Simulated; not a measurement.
Reactions of H$_{2}$MgS$_{2}$ (`[SH][Mg][SH]`).

Program: an electronic-structure code. Geometries: PBE0-D4/def2-TZVP. ΔE: electronic, gas phase. CCSD(T)/CBS is the MP2 limit (def2-TZVPP, def2-QZVPP) plus CCSD(T) − MP2 in def2-TZVPP, frozen cores. This one scheme is used for every species. For Mg outer-core shells are correlated without core-valence functions, which leaves a few kJ/mol of doubt a bond. Each species was taken in one conformer, which may not be the lowest.

Question: Order these by ΔE at CCSD(T)/CBS, lowest first. (Estimate.)
A. `[SH][Mg][SH]` + CH₃SH → `C[S][Mg][SH]` + H₂S
B. `[SH][Mg][SH]` + `CC=N` → `[MgH][SH]` + `CC(=N)S`
C. `[SH][Mg][SH]` + `CO[Si](Cl)(Cl)N(C)C` → `C[N](C)[Mg][SH]` + `CO[Si](S)(Cl)Cl`
D. `[SH][Mg][SH]` + `BSCO` → `[OH][Mg][SH]` + `BSCS`
E. `[SH][Mg][SH]` + `COB(S)OC` → `C[O][Mg][SH]` + `COB(S)S`

Answer: D (-0.20 eV), A (+0.19 eV), E (+0.78 eV), C (+1.07 eV), B (+1.60 eV).

Largest T1 diagnostic: 0.014, for `BSCS`.

Wall times of runs on species here: PBE0-D4/def2-TZVP vibrational analysis (11 runs), 2.9 s to 2.7 min each. They ran on 2 to 4 threads of various AMD EPYC, Arm Neoverse and Intel Xeon processors (where recorded). Some shared hosts; development build.
